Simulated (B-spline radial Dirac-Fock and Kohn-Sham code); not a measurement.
The computed values come from a radial atomic solver: relaxed Dirac-Fock hole states (ΔSCF) with Breit and QED corrections and a finite nucleus. The model has no electron correlation.

Question: Identify the element and charge state from the binding energies below (tabulated ground configuration; the least bound level is included).

```tsv
level	binding energy (eV)
L1	6008.3
L2	5706.0
L3	5474.5
M1	2171.5
M2	2050.2
M3	1997.1
M4,5	1837.0
```

Answer: Sn³¹⁺: Z = 50 with 19 electrons, [Ar] 3d1.

Question: Identify the element and charge state from the binding energies below (tabulated ground configuration; the least bound level is included).

```
level  binding energy (eV)
    K              25530.2
   L2               3541.7
   L3               3368.8
   M5                383.6
   N2                82.47
   N4                20.22
   N5                19.67
```

Answer: Ag⁺: Z = 47 with 46 electrons, [Kr] 4d10. The hydrogen-like estimate √(E/Ry) = 43.3 for the K level lies 3.7 below Z (screening lowers it, relativity raises it); the outermost level, at 19.67 eV, fixes the charge.

Question: An atom or ion in its tabulated ground configuration has these computed binding energies (the last is its least bound level). Which is it?

```
level  binding energy (eV)
   L1               3726.7
   L2               3447.6
   L3               3290.4
   M2                676.5
   N1                198.6
   N3                155.2
 N4,5                99.66
```

Answer: Pd⁶⁺: Z = 46 with 40 electrons, [Kr] 4d4.

Question: Identify the element and charge state from the binding energies below (tabulated ground configuration; the least bound level is included).

| level | binding energy (eV) |
| --- | --- |
| K | 141824.7 |
| L1 | 32694.1 |
| L3 | 26566.2 |
| M1 | 12677.7 |
| M2 | 12326.5 |
| M3 | 10935.3 |
| M4,5 | 10372.2 |

Answer: Cf⁷⁸⁺: Z = 98 with 20 electrons, [Ar] 3d2. The hydrogen-like estimate √(E/Ry) = 102.1 for the K level lies 4.1 above Z (screening lowers it, relativity raises it); the outermost level, at 10372.2 eV, fixes the charge.

Question: An atom or ion in its tabulated ground configuration has these computed binding energies (the last is its least bound level). Which is it?

```tsv
level	binding energy (eV)
1s	168970.2
2s	39875.1
2p1/2	38932.1
2p3/2	31346.0
3s	15526.8
3p3/2	13107.4
3d	12465.5
```

Answer: Db⁸⁶⁺: Z = 105 with 19 electrons, [Ar] 3d1. The hydrogen-like estimate √(E/Ry) = 111.4 for the K level lies 6.4 above Z (screening lowers it, relativity raises it); the outermost level, at 12465.5 eV, fixes the charge.
